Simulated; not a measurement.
C2H8BFSi can be A, `B[SiH](F)CC`, or B, `BC[SiH2]CF`.

Calculated with an electronic-structure code (gas phase, PBE0-D4/def2-TZVP geometries, no zero-point term in ΔE). CCSD(T)/CBS is the MP2 limit (def2-TZVPP, def2-QZVPP) plus CCSD(T) − MP2 in def2-TZVPP, frozen cores. Functionals use def2-TZVPP. B3LYP here is the variant with VWN-RPA as its local correlation; programs differ in this. One conformer a species, not always the lowest.

A:

```xyz
13

B    -2.071   -1.493   -0.381
Si   -0.932    0.155   -0.312
F    -0.822    0.879   -1.750
C     0.806   -0.198    0.288
C     1.695    1.043    0.335
H    -2.242   -2.120    0.625
H    -2.602   -1.896   -1.373
H    -1.578    1.147    0.600
H     0.719   -0.652    1.283
H     1.253   -0.964   -0.355
H     2.702    0.799    0.682
H     1.787    1.501   -0.652
H     1.286    1.799    1.010
```

B:

Z-matrix (Å, degrees):
```
C
Si 1 1.889
B 1 1.532 2 107.3
H 1 1.095 2 103.1 3 121.7
H 1 1.094 2 104.7 3 -122.6
C 2 1.896 1 108.7 3 -177.5
H 2 1.485 1 111.0 3 -57.4
H 2 1.488 1 111.7 3 64.5
H 3 1.198 1 120.6 2 85.7
H 3 1.198 1 120.7 2 -90.3
F 6 1.392 2 110.2 1 56.6
H 6 1.095 2 111.2 1 -63.2
H 6 1.095 2 111.2 1 176.6
```

(1) Which isomer does CCSD(T)/CBS put lower? Give the gap. (Estimate.)

(2) Give E(B) − E(A) in kJ/mol with PBE0-D4, B3LYP-D4, B2PLYP, CCSD/def2-TZVPP, HF/def2-TZVPP, B3LYP, PBE-D4. (An estimate is asked.)

Largest T1 diagnostic: 0.011.

Results:

(1) The calculation gave: A, by 153.5 kJ/mol.

(2) The program gave: PBE0-D4 142.6, B3LYP-D4 144.0, B2PLYP 148.4, CCSD/def2-TZVPP 153.5, HF/def2-TZVPP 157.4, B3LYP 144.3, PBE-D4 136.3. None reverses the order clearly.

In def2-TZVPP, CCSD(T) changes the Hartree–Fock value by −6.7 kJ/mol (the triples alone add −2.8 kJ/mol) and MP2 changes it by −3.7 kJ/mol. From PBE to PBE0 (25 % exact exchange), in def2-TZVPP and without D4, E(B) − E(A) moves by +6.2 kJ/mol.

Wall times of runs on species here (13 atoms): PBE-D4/def2-TZVPP single point (2 runs), 2.5 to 2.8 s each; PBE0-D4/def2-TZVPP single point (2 runs), 2.7 to 3 s each; B3LYP-D4/def2-TZVPP single point (2 runs), 4.4 to 5 s each; PBE0-D4/def2-TZVP relaxation (2 runs), 27 to 43 s each; PBE0-D4/def2-TZVP vibrational analysis, 2.5 min; CCSD(T)/def2-TZVPP single point (2 runs), 3.1 to 3.5 min each. They ran on 4 threads of Arm Neoverse V2. The hosts were shared with other jobs. The program was a development build.
